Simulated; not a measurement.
Consider the substitution at a C–I bond: `FC(F)/C=C/I` + H–F → `F/C=C/C(F)F` + HI.

Gas-phase electronic energies from the program, PBE0-D4/def2-TZVP geometries. CBS: MP2 limit from def2 TZ/QZ plus the TZ coupled-cluster correction, frozen cores. This one scheme is used for every species. Double bonds are as drawn, so ΔE can hold a change between cis and trans. Elements past krypton have def2 core potentials. For I outer-core shells are correlated without core-valence functions, which leaves a few kJ/mol of doubt a bond. Each species was taken in one conformer, which may not be the lowest.

`FC(F)/C=C/I`:

Cartesian coordinates in Å:
```
F -1.758 1.241 -0.472
C -0.452 1.112 -0.115
F 0.299 1.385 -1.207
C -0.207 -0.270 0.395
C 0.730 -1.054 -0.107
I 1.106 -2.970 0.577
H -0.243 1.882 0.637
H -0.848 -0.580 1.213
H 1.373 -0.746 -0.921
```

H–F:

Z-matrix (Å, degrees):
```
F
H 1 0.920
```

`F/C=C/C(F)F`:

```xyz
9

F    -0.660   -1.410    2.032
C    -0.612   -0.458    1.105
C     0.253   -0.504    0.110
C     0.313    0.550   -0.935
F     1.562    1.092   -0.977
F    -0.557    1.558   -0.675
H    -1.343    0.325    1.263
H     0.951   -1.327    0.018
H     0.093    0.173   -1.940
```

HI:

Z-matrix (Å, degrees):
```
I
H 1 1.610
```

| species | HF/def2-TZVPP energy (Eh) |
| --- | --- |
| `FC(F)/C=C/I` | -610.99227 |
| H–F | -100.06520 |
| `F/C=C/C(F)F` | -413.81410 |
| HI | -297.24257 |

Question: Work out ΔE.

Answer: ΔE = (-413.81410) + (-297.24257) − (-610.99227) − (-100.06520) = 0.00080 Eh = +2.1 kJ/mol. CCSD(T)/CBS gives +39.4 kJ/mol.

Largest T1 diagnostic among the species: 0.012.

The D4 term adds +8.5 kJ/mol with B3LYP and +4.6 kJ/mol with PBE0; it sums over pairs of atoms, weighted by their polarisabilities, and B3LYP, whose exchange is more repulsive, gets the larger term. At CCSD(T), def2-SVP lies −37.7 kJ/mol from the extrapolated value and def2-TZVPP −8.1 kJ/mol.

B3LYP here is the variant with VWN-RPA as its local correlation; programs differ in this.

Wall times of runs on species here (2 to 9 atoms): PBE0-D4/def2-TZVPP single point (4 runs), 0.15 to 3.4 s each; CCSD(T)/def2-SVP single point (4 runs), 0.15 to 14 s each; PBE0-D4/def2-TZVP relaxation (4 runs), 0.76 to 41 s each; PBE0-D4/def2-TZVP vibrational analysis (4 runs), 1.2 s to 2.7 min each; CCSD(T)/def2-TZVPP single point (4 runs), 0.25 s to 6.3 min each. They ran on 2 to 4 threads of Arm Neoverse V2 (where recorded). Some hosts were shared, so the times are rough. The program was a development build.
